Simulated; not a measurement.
trans-Cr(H2O)2(hfac)2 (C10H6CrF12O6) was relaxed with PBE-D4 (def2-SVP) in these states: charge -1 sextet, neutral quintet, neutral triplet. The geometries follow in no particular order.

Single mean-field runs in def2-SVP are fitted with def2-universal-jkfit.

A:

```csv
atom,x (Å),y (Å),z (Å)
Cr1,-0.130,0.088,-0.005
O2,1.895,1.427,-0.211
H3,1.839,2.061,-0.951
H4,2.414,0.683,-0.580
O5,-1.290,-2.012,0.363
H6,-2.044,-1.902,0.974
H7,-0.584,-2.384,0.931
O8,0.982,-1.045,-1.224
C9,0.688,-1.347,-2.431
C10,1.697,-2.309,-3.078
F11,1.763,-3.460,-2.380
F12,2.928,-1.747,-3.071
F13,1.384,-2.609,-4.356
C14,-0.398,-0.876,-3.184
C15,-1.327,0.050,-2.661
C16,-2.445,0.528,-3.612
F17,-3.232,1.439,-3.032
F18,-3.210,-0.521,-3.995
F19,-1.912,1.072,-4.732
O20,-1.349,0.542,-1.490
H21,-0.513,-1.218,-4.220
O22,-0.961,1.459,1.136
C23,-0.666,1.716,2.349
C24,-1.456,2.902,2.934
F25,-2.776,2.625,2.928
F26,-1.257,4.007,2.190
F27,-1.094,3.183,4.205
C28,0.261,1.039,3.166
C29,0.958,-0.094,2.714
C30,1.911,-0.827,3.673
F31,3.148,-0.896,3.144
F32,1.472,-2.092,3.872
F33,2.001,-0.225,4.878
O34,0.878,-0.645,1.565
H35,0.422,1.390,4.191
```

B:

| atom | x (Å) | y (Å) | z (Å) |
| --- | --- | --- | --- |
| Cr1 | 0.015 | 0.189 | 0.236 |
| O2 | -0.618 | -1.361 | -1.781 |
| H3 | -1.390 | -0.792 | -1.971 |
| H4 | -0.919 | -1.837 | -0.976 |
| O5 | 1.084 | 1.065 | 2.491 |
| H6 | 1.526 | 1.542 | 1.756 |
| H7 | 1.406 | 0.148 | 2.345 |
| O8 | -1.460 | -1.002 | 0.841 |
| C9 | -2.732 | -0.749 | 0.742 |
| C10 | -3.605 | -1.943 | 1.076 |
| F11 | -3.370 | -2.418 | 2.324 |
| F12 | -3.359 | -2.978 | 0.219 |
| F13 | -4.935 | -1.673 | 0.995 |
| C14 | -3.321 | 0.448 | 0.298 |
| C15 | -2.555 | 1.535 | -0.168 |
| C16 | -3.260 | 2.776 | -0.695 |
| F17 | -2.993 | 2.977 | -2.014 |
| F18 | -2.859 | 3.896 | -0.044 |
| F19 | -4.614 | 2.707 | -0.573 |
| O20 | -1.265 | 1.601 | -0.246 |
| H21 | -4.414 | 0.524 | 0.280 |
| O22 | 1.518 | 1.341 | -0.357 |
| C23 | 2.695 | 0.902 | -0.705 |
| C24 | 3.524 | 1.927 | -1.455 |
| F25 | 3.727 | 3.047 | -0.707 |
| F26 | 2.913 | 2.335 | -2.597 |
| F27 | 4.754 | 1.461 | -1.806 |
| C28 | 3.229 | -0.371 | -0.435 |
| C29 | 2.514 | -1.346 | 0.283 |
| C30 | 3.149 | -2.688 | 0.583 |
| F31 | 2.406 | -3.719 | 0.102 |
| F32 | 3.267 | -2.896 | 1.925 |
| F33 | 4.396 | -2.816 | 0.054 |
| O34 | 1.309 | -1.223 | 0.768 |
| H35 | 4.239 | -0.608 | -0.787 |

C:

| atom | x (Å) | y (Å) | z (Å) |
| --- | --- | --- | --- |
| Cr1 | -0.008 | 0.000 | -0.004 |
| O2 | -1.965 | 0.009 | -0.692 |
| H3 | -2.511 | 0.541 | -0.078 |
| H4 | -2.316 | -0.903 | -0.646 |
| O5 | 1.949 | -0.011 | 0.685 |
| H6 | 2.300 | 0.902 | 0.645 |
| H7 | 2.495 | -0.540 | 0.070 |
| O8 | -0.284 | -1.791 | 0.628 |
| C9 | -0.701 | -2.134 | 1.800 |
| C10 | -0.827 | -3.647 | 1.980 |
| F11 | 0.346 | -4.262 | 1.726 |
| F12 | -1.745 | -4.145 | 1.115 |
| F13 | -1.214 | -3.983 | 3.230 |
| C14 | -1.054 | -1.266 | 2.846 |
| C15 | -0.995 | 0.130 | 2.698 |
| C16 | -1.427 | 1.045 | 3.843 |
| F17 | -2.491 | 1.796 | 3.468 |
| F18 | -0.432 | 1.892 | 4.184 |
| F19 | -1.781 | 0.351 | 4.947 |
| O20 | -0.621 | 0.772 | 1.643 |
| H21 | -1.394 | -1.687 | 3.798 |
| O22 | 0.267 | 1.791 | -0.635 |
| C23 | 0.694 | 2.134 | -1.804 |
| C24 | 0.812 | 3.647 | -1.985 |
| F25 | 1.699 | 4.157 | -1.096 |
| F26 | -0.374 | 4.253 | -1.768 |
| F27 | 1.232 | 3.983 | -3.224 |
| C28 | 1.060 | 1.266 | -2.845 |
| C29 | 1.000 | -0.130 | -2.697 |
| C30 | 1.454 | -1.046 | -3.833 |
| F31 | 0.475 | -1.906 | -4.180 |
| F32 | 2.524 | -1.780 | -3.443 |
| F33 | 1.812 | -0.352 | -4.937 |
| O34 | 0.612 | -0.772 | -1.647 |
| H35 | 1.410 | 1.687 | -3.793 |

Task: Judge from the bond lengths which geometry belongs to which state (an estimate).

Result: A is the neutral quintet (Cr1–O5 2.427 Å, Cr1–O2 2.436 Å, Cr1–O34 2.005 Å); B is the charge -1 sextet (Cr1–O5 2.645 Å, Cr1–O2 2.622 Å, Cr1–O34 1.988 Å); C is the neutral triplet (Cr1–O5 2.074 Å, Cr1–O2 2.074 Å, Cr1–O34 1.918 Å).

At PBE-D4/def2-SVP the charge 0 triplet is spin-contaminated (final ⟨S²⟩ up to 2.20, 2.00 for a pure state). The name describes the quintet; other states may take another shape.

Cost: 3 timed runs behind this (PBE-D4/def2-SVP relaxation; inputs of 35 atoms) took 2.2 to 5.6 min of wall time each, on one NVIDIA H100 GPU, with 2 threads of AMD EPYC 7R13. Launch command: `dft run in.yaml --threads 2 --pin off --events-out ev --progress --plain --max-ram 32768MiB --backend cuda --devices 0, --max-vram 18GiB`. The hosts and some GPUs were shared, and the program was a development build.
